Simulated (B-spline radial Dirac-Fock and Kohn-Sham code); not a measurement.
Sm¹²⁺: K-LL lines in intermediate coupling

System: the Sm¹²⁺ ion, [Kr] 4d10 4f2 5s2.

The computed values come from a B-spline atomic structure program: Dirac-Fock energy differences between relaxed states, corrected for Breit and QED terms. The two-hole levels come from diagonalising the Coulomb interaction among the jj configurations; intensities are independent-particle Coulomb rates. Kinetic energies are from the vacuum level. Correlation energy is missing from these numbers. Open outer shells are spectators and are not coupled to the holes. The rates lack the Breit term, which in heavy atoms raises K-L1L1 and K-L1L2. Labels follow the leading weight; the literature often keeps the label of the LS limit.

```csv
kinetic energy (eV),J,leading jj holes (weight),leading LS term (weight),intensity (%)
30908.3,0,L1L1 (0.99),¹S0 (0.99),9.7
31341.8,1,L1L2 (0.99),³P1 (0.59),14.2
31378.7,0,L1L2 (1.00),³P0 (1.00),1.5
31730.3,0,L2L2 (1.00),³P0 (0.64),2.6
31918.5,1,L1L3 (0.99),¹P1 (0.59),11.9
31982.1,2,L1L3 (1.00),³P2 (1.00),2.9
32342.5,2,L2L3 (1.00),¹D2 (0.69),40.4
32364.3,1,L2L3 (1.00),³P1 (1.00),0.1
32917.3,0,L3L3 (1.00),¹S0 (0.64),2.4
32957.5,2,L3L3 (1.00),³P2 (0.69),14.5
```

The strongest line, by its leading LS label ¹D2, lies at 32342.5 eV. The mean weight of the leading component is 1.00 in jj and 0.78 in LS coupling, so jj labels describe these levels better.
